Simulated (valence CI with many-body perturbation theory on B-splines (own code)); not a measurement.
# Level structure of Db LXXIV

Level of theory: configuration interaction combined with many-body perturbation theory (CI+MBPT): four valence electrons over a frozen Dirac-Fock core [Ar] 3d10, a basis of 11 s, 11 p, 9 d, 7 f, 5 g, 2 h, 1 i functions for each j, with the one-electron correlation potential Σ1, the two-electron term Σ2, the three-electron term Σ3, Breit, model QED; selected CI, second order for the rest (own B-spline code, finite nucleus).

The last digits are not significant, and no measured levels were compared; by estimate large intervals hold to a few tenths of a per cent, small ones and those within an open d or f shell to about a per cent.

Levels 46 to 73 of 73, with energies above the lowest level, (4s^2 4p1/2^2) J=0. "Leading %" is the weight of the configuration and term that name the level; weights of strongly mixed levels are sums over their largest components and can fall short. In the jj column 3d3/2^4 stands for four electrons in 3d with j = 3/2. Lifetimes count E1, E2, E3, M1 and M2 decay at the calculated energies, and are blank where another channel may lead or the interval is too uncertain; long ones can be off by a factor of two.

```csv
No.,Configuration,Term,J,E (× 10³ cm⁻¹),Leading %,g,Lifetime,Second component,Leading jj
46,4s 4p2 4d,1F,3,14286,25,1.113,54.9 fs,19 % 4s 4p2 4d 3G,4s 4p1/2 4p3/2 4d3/2 (99 %)
47,4s 4p2 4d,3D,1,14297,22,1.206,53.0 fs,16 % 4s 4p2 4d 3P,4s 4p1/2 4p3/2 4d3/2 (99 %)
48,4s 4p2 4d,3D,2,14317,30,1.343,42.1 fs,18 % 4s 4p2 4d 5P,4s 4p1/2 4p3/2 4d3/2 (95 %)
49,4s 4p2 4d,3D,1,14327,37,1.227,53.6 fs,21 % 4s 4p2 4d 5P,4s 4p1/2 4p3/2 4d3/2 (99 %)
50,4s 4p2 4d,3G,3,14328,27,1.081,54.2 fs,17 % 4s 4p2 4d 3F,4s 4p1/2 4p3/2 4d3/2 (98 %)
51,4s 4p2 4d,3D,1,14501,38,0.999,27.3 fs,25 % 4s 4p2 4d 1P,4s 4p1/2 4p3/2 4d3/2 (98 %)
52,4s 4p2 4d,3F,2,14520,31,0.996,27.8 fs,18 % 4s 4p2 4d 1D,4s 4p1/2 4p3/2 4d3/2 (90 %)
53,4s 4p2 4d,3P,0,14536,68,,30.7 fs,16 % 4s 4p2 4d 1S,4s 4p1/2 4p3/2 4d3/2 (84 %)
54,4s 4p2 4d,5D,4,14970,46,1.379,11.3 ps,34 % 4s 4p2 4d 5F,4s 4p1/2 4p3/2 4d5/2 (100 %)
55,4s2 4d2,3F,2,15077,61,0.795,23.2 fs,24 % 4s2 4d2 1D,4s^2 4d3/2^2 (89 %)
56,4s 4p2 4d,3G,5,15108,64,1.259,22.4 ps,36 % 4s 4p2 4d 5F,4s 4p1/2 4p3/2 4d5/2 (99 %)
57,4s 4p2 4d,3P,2,15116,35,1.370,286 fs,17 % 4s 4p2 4d 5P,4s 4p1/2 4p3/2 4d5/2 (98 %)
58,4s 4p2 4d,3F,3,15186,40,1.288,424 fs,26 % 4s 4p2 4d 5P,4s 4p1/2 4p3/2 4d5/2 (98 %)
59,4s2 4d2,3P,0,15202,57,,22.5 fs,32 % 4s2 4d2 1S,4s^2 4d3/2^2 (90 %)
60,4s 4p2 4d,3D,3,15243,62,1.294,258 fs,10 % 4s 4p2 4d 5D,4s 4p1/2 4p3/2 4d5/2 (98 %)
61,4s 4p2 4d,3P,1,15258,34,1.158,488 fs,29 % 4s 4p2 4d 3D,4s 4p1/2 4p3/2 4d5/2 (98 %)
62,4s 4p2 4d,3F,4,15276,39,1.157,342 fs,38 % 4s 4p2 4d 1G,4s 4p1/2 4p3/2 4d5/2 (96 %)
63,4s 4p2 4d,1D,2,15291,34,1.092,207 fs,16 % 4s 4p2 4d 3F,4s 4p1/2 4p3/2 4d5/2 (95 %)
64,4s 4p2 4d,3D,3,15332,42,1.234,67.9 fs,26 % 4s 4p2 4d 3F,4s 4p1/2 4p3/2 4d5/2 (98 %)
65,4s 4p2 4d,3F,4,15357,58,1.174,108 fs,25 % 4s 4p2 4d 3G,4s 4p1/2 4p3/2 4d5/2 (95 %)
66,4s 4p2 4d,3D,1,15372,38,0.937,147 fs,24 % 4s 4p2 4d 1P,4s 4p1/2 4p3/2 4d5/2 (96 %)
67,4s 4p2 4d,3S,1,15452,29,1.318,148 fs,16 % 4s 4p2 4d 3D,4s 4p1/2 4p3/2 4d5/2 (97 %)
68,4s 4p2 4d,3P,0,15457,51,,264 fs,42 % 4s 4p2 4d 1S,4s 4p1/2 4p3/2 4d5/2 (95 %)
69,4s 4p2 4d,3D,2,15470,39,1.160,84.4 fs,26 % 4s 4p2 4d 1D,4s 4p1/2 4p3/2 4d5/2 (95 %)
70,4s 4p2 4d,1F,3,15484,45,1.064,80.7 fs,26 % 4s 4p2 4d 3F,4s 4p1/2 4p3/2 4d5/2 (95 %)
71,4s 4p2 4d,3P,2,15507,43,1.181,65.0 fs,17 % 4s 4p2 4d 3F,4s 4p1/2 4p3/2 4d5/2 (96 %)
72,4p3 4d,3D°,2,15787,29,1.027,183 fs,18 % 4p3 4d 3F°,4p1/2^2 4p3/2 4d3/2 (92 %)
73,4p3 4d,3P°,0,15834,61,,150 fs,22 % 4p3 4d 5D°,4p1/2^2 4p3/2 4d3/2 (93 %)
```

Cost: the run behind this needed 3.6 min (wall time) on one thread of Arm Neoverse V1. The host was shared with other jobs.
